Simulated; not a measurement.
Program: an electronic-structure code.

input.yaml

```yaml
crystal:
  periodic: [false, false, false]
  atoms:
    - { symbol: Si, position_ang: [-0.259315, -0.902019, -0.159581] }
    - { symbol: Zn, position_ang: [0.556287, 1.287284, -0.10949] }
    - { symbol: H, position_ang: [-1.722628, -1.169017, -0.352437] }
    - { symbol: H, position_ang: [0.292376, -1.94308, 0.769161] }
    - { symbol: H, position_ang: [1.133281, 2.726822, -0.147663] }
magnetization:
  spin_polarized: true
  initial_magnetization: 1
basis:
  gaussian: { orbitals: def2-TZVP }
hamiltonian:
  xc: pbe
  dispersion: d4
neb:
  order_check: false
  images: 5
  f_tol: 0.05
  max_iterations: 6
  final_atoms:
    - { symbol: Si, position_ang: [0.02261555, -0.13032322, -0.13154342] }
    - { symbol: Zn, position_ang: [-0.31787095, 1.60480494, 1.68089041] }
    - { symbol: H, position_ang: [-1.28827667, -0.56980595, -0.71563352] }
    - { symbol: H, position_ang: [0.72423545, -1.34320085, 0.40634529] }
    - { symbol: H, position_ang: [0.85929761, 0.43851508, -1.24006876] }
  initial_path:
    images:
      - { positions_ang: [[-0.259315, -0.902019, -0.159581], [0.556287, 1.287284, -0.10949], [-1.722628, -1.169017, -0.352437], [0.292376, -1.94308, 0.769161], [1.133281, 2.726822, -0.147663]] }
      - { positions_ang: [[-0.21238029, -0.71954816, -0.13211762], [0.45014776, 1.4553224, 0.17694394], [-1.61922717, -1.07078418, -0.41271842], [0.36157116, -1.81002637, 0.68709137], [1.01988954, 2.14502632, -0.31920927]] }
      - { positions_ang: [[-0.16544558, -0.53707733, -0.10465424], [0.34400851, 1.62336079, 0.46337788], [-1.51582633, -0.97255136, -0.47299984], [0.43076632, -1.67697274, 0.60502173], [0.90649807, 1.56323064, -0.49075553]] }
      - { positions_ang: [[-0.11851086, -0.35460649, -0.07719086], [0.23786927, 1.79139919, 0.74981183], [-1.4124255, -0.87431855, -0.53328126], [0.49996148, -1.54391911, 0.5229521], [0.79310661, 0.98143496, -0.6623018]] }
      - { positions_ang: [[-0.07146872, -0.2798454, -0.09530838], [0.05262253, 1.7292011, 1.06017135], [-1.37104255, -0.77281435, -0.59406535], [0.57471947, -1.47701302, 0.48408316], [0.81517028, 0.80046166, -0.85489079]] }
      - { positions_ang: [[-0.02442659, -0.20508431, -0.1134259], [-0.13262421, 1.66700302, 1.37053088], [-1.32965961, -0.67131015, -0.65484943], [0.64947746, -1.41010694, 0.44521423], [0.83723394, 0.61948837, -1.04747977]] }
      - { positions_ang: [[0.02261555, -0.13032322, -0.13154342], [-0.31787095, 1.60480494, 1.68089041], [-1.28827667, -0.56980595, -0.71563352], [0.72423545, -1.34320085, 0.40634529], [0.85929761, 0.43851508, -1.24006876]] }
  n_images: 5
```

Run as:

```bash
$ dft run input.yaml --threads 2 --pin off --max-ram 3072MiB --backend cpu --events-out ev --progress --plain --runs-dir out
```

Q: Does this input run?

A: The program refused the input.

```
Error: YAML parse error: error: line 37 column 3: unknown field `n_images`, expected one of images, spring, climbing, order_check, relax_end_points, f_tol, exx_force_gate, max_iterations, max_displacement, density_extrapolation, optimiser, initial_path, freeze_fraction, magnetization_jump, magnetization_bend, levels_near_fermi, parallel_images, constraints, final_atoms
  --> <input>:37:3
   |
35 |       - { positions_ang: [[-0.02442659, -0.20508431, -0.1134259], […
36 |       - { positions_ang: [[0.02261555, -0.13032322, -0.13154342], […
37 |   n_images: 5
   |   ^ unknown field `n_images`, expected one of images, spring, climbing, order_check, relax_end_points, f_tol, exx_force_gate, max_iterations, max_displacement, density_extrapolation, optimiser, initial_path, freeze_fraction, magnetization_jump, magnetization_bend, levels_near_fermi, parallel_images, constraints, final_atoms
```

The PBE-D4/def2-TZVP path search behind this (5 atoms in its input) lasted 0.03 s of wall time on 2 threads of Intel Xeon 6975P-C (Granite Rapids). The host was shared, so the time is rough. The program was a development build.
